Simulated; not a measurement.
Gas-phase electronic energies from the program, PBE0-D4/def2-TZVP geometries. CBS: MP2 limit from def2 TZ/QZ plus the TZ coupled-cluster correction, frozen cores. DFT in def2-TZVPP. B3LYP here is the variant with VWN-RPA as its local correlation; programs differ in this. For Ge, Se outer-core shells are correlated without core-valence functions, which leaves a few kJ/mol of doubt a bond. Scalar relativity is left out up to krypton. Each species was taken in one conformer, which may not be the lowest.

`C[Se][Al]([Cl])[Cl]` + `[SiH3][Se][GeH3]` → `C[Se][Se][SiH3]` + `[Cl][Al]([Cl])[GeH3]`  (redistribution)

| level | ΔE (kJ/mol) |
| --- | --- |
| B3LYP-D4 | 116.7 |
| CCSD/def2-SVP | 133.0 |
| SCS-MP2/def2-TZVPP | 133.5 |
| HF/def2-QZVPP | 139.0 |

Problem. What does CCSD(T)/CBS give? (An estimate is asked.)

Solution. The calculation gave: +127.0 kJ/mol. The listed levels differ from it by -10.3, 6.0, 6.5, 12.0 kJ/mol.

Largest T1 diagnostic among the species: 0.011.

From BLYP to BHLYP (50 % exact exchange), in def2-TZVPP and without D4, ΔE moves by +20.9 kJ/mol. In def2-TZVPP, CCSD(T) changes the Hartree–Fock value by −12.3 kJ/mol (the triples alone add −1.5 kJ/mol) and MP2 changes it by −3.1 kJ/mol. Leaving LDA and LC-ωPBE aside and taking each functional with its dispersion term where it has one, the values, not all of them listed here, spread over 23.6 kJ/mol, from BLYP-D4 to PBE-QIDH.

CCSD(T)/CBS has its own doubt, a few kJ/mol and more with outer-core shells, so smaller differences from it don't rank the levels.

Wall times of runs on species here (7 to 10 atoms): BLYP-D4/def2-TZVPP single point (4 runs), 1.3 to 2.4 s each; B3LYP-D4/def2-TZVPP single point (4 runs), 3.2 to 6.5 s each; MP2/def2-QZVPP single point (4 runs), 12 to 27 s each; PBE0-D4/def2-TZVP vibrational analysis (4 runs), 73 s to 3 min each. They ran on 4 threads of Arm Neoverse V1 or Intel Xeon Platinum 8581C (where recorded). Some hosts were shared, and the program was a development build.
